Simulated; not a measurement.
Start from `C[CH2][Al]([Cl])[Cl]` and change one element to get `CCB(Cl)Cl`.

PBE0-D4/def2-TZVP geometries, multiplicity 1. Each molecule was computed in one conformer, which needn't be the lowest.

| property | `C[CH2][Al]([Cl])[Cl]` |
| --- | --- |
| size of the dipole moment (PBE/def2-TZVPP) / D | 2.10 |
| size of the dipole moment (ωB97M-V/def2-TZVPP) / D | 2.09 |
| HOMO–LUMO gap (PBE0/def2-TZVPP) / eV | 7.44 |
| zero-point energy (PBE0-D4/def2-TZVP) / kJ/mol | 178.4 |
| size of the dipole moment (B3LYP/def2-TZVPP) / D | 2.11 |
| HOMO energy (ωB97M-V/def2-TZVPP) / eV | -10.50 |

Give the same properties after the change, and the shifts. (An estimate is asked.)

The calculation gave: 
```
                                          property  `CCB(Cl)Cl`  shift
    size of the dipole moment (PBE/def2-TZVPP) / D         1.40  -0.70
size of the dipole moment (ωB97M-V/def2-TZVPP) / D         1.45  -0.64
              HOMO–LUMO gap (PBE0/def2-TZVPP) / eV         7.70   0.26
    zero-point energy (PBE0-D4/def2-TZVP) / kJ/mol        188.8   10.4
  size of the dipole moment (B3LYP/def2-TZVPP) / D         1.45  -0.66
             HOMO energy (ωB97M-V/def2-TZVPP) / eV       -11.14  -0.64
```

With PBE0 the HOMO falls by 0.56 eV and the LUMO falls by 0.30 eV, so the gap widens by about 0.26 eV. PBE moves the HOMO by -0.43 eV and ωB97M-V by -0.64 eV. Dipoles are sizes alone; their direction can turn.

B3LYP here is the variant with VWN-RPA as its local correlation; programs differ in this.

Positive LUMOs are unbound, so they and the gaps depend on the basis.

Wall times of runs on species here (10 atoms): PBE0-D4/def2-TZVPP single point (2 runs), 3.2 to 3.8 s each; B97M-V/def2-TZVPP single point (2 runs), 8.5 s each; wB97M-V/def2-TZVPP single point (2 runs), 11 to 12 s each; PBE0-D4/def2-TZVP relaxation (2 runs), 26 to 32 s each; PBE0-D4/def2-TZVP vibrational analysis (2 runs), 2.4 to 3.2 min each. They ran on 4 threads of Arm Neoverse V1 or Intel Xeon Platinum 8259CL. The hosts were shared with other jobs. The program was a development build.
